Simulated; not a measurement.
The berkelium ion Bk84+, configuration [Ne] 3s2 3p1 (the NIST ground configuration).

Calculated with a radial shooting solver on a logarithmic mesh with Libxc functionals: Dirac Kohn-Sham, exchange-only PBE, spin-unpolarised, spherical densities, finite nucleus; open shells fill j = l - 1/2 first; Fermi nuclear charge, rms radius 5.82 fm (estimated from 0.836 A^(1/3) + 0.57 fm).

Energy parts (eV):
| part | energy |
|---|---|
| total | -601600.83 |
| kinetic | 812888.04 |
| electron-nucleus | -1449306.59 |
| Hartree | 40915.84 |
| exchange | -6098.12 |

Orbitals (lengths in bohr, moments of r in powers of bohr; r(90%) holds 90 % of the orbital's charge):
| orbital | occ. | eigenvalue (eV) | r(90%) |
|---|---|---|---|
| 1s1/2 | 2 | -140298.7 | 0.0235 |
| 2s1/2 | 2 | -33289.08 | 0.0817 |
| 2p1/2 | 2 | -32590.03 | 0.0702 |
| 2p3/2 | 4 | -27466.44 | 0.0841 |
| 3s1/2 | 2 | -13493.61 | 0.186 |
| 3p1/2 | 1 | -13241.82 | 0.177 |
| 3p3/2 | 0 | -11828.15 | 0.198 |

The highest occupied level is 3p1/2 at -13241.8 eV. The electron density at the nucleus is 9.393e+06 e/bohr^3. Summed over all electrons, <r^2> = 0.07743 bohr^2, which gives a Langevin (diamagnetic) susceptibility term of -0.0613 x 10^-6 cm^3/mol.

Run time: the run behind this needed 0.05 s of wall time on one thread (processor not recorded).
